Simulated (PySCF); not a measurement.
Q: What does the PBE0-D3(BJ)/def2-SVP structure of InChI=1S/C3H10B/c1-3(2)4/h3H,1-2,4H3/q-1 look like in three dimensions? (Charge -1.)

A: 
```
atom  x, y, z in Å
B1    -0.092    1.494   -0.812
C2    -0.057    0.127    0.107
C3     1.174   -0.726   -0.184
C4    -1.321   -0.709   -0.062
H5     0.943    2.176   -0.625
H6    -0.153    1.179   -2.027
H7    -1.096    2.190   -0.527
H8    -0.002    0.427    1.176
H9     2.101   -0.151   -0.021
H10    1.180   -1.037   -1.246
H11    1.235   -1.651    0.429
H12   -1.334   -1.634    0.554
H13   -2.220   -0.122    0.192
H14   -1.436   -1.019   -1.118
```

Any rigid rotation of these coordinates is as good. Atoms count from 1 in this order. B1 (four-coordinate boron) is tetrahedral (angles from 108.7° to 110.6°).

Bonds between heavy atoms (Å): B1–C2 1.647, C2–C3 1.525, C2–C4 1.525.

The calculation used PySCF, PBE0-D3(BJ)/def2-SVP geometry optimisation, gas phase.

Point group: Cs (tolerance 0.08 Å). PBE0-D3(BJ)/def2-SVP frequencies: not computed here.

Time: 12 s wall. Hardware: an x86-64 server with one thread, no GPU (shared host). That covers the optimisation of the geometry.
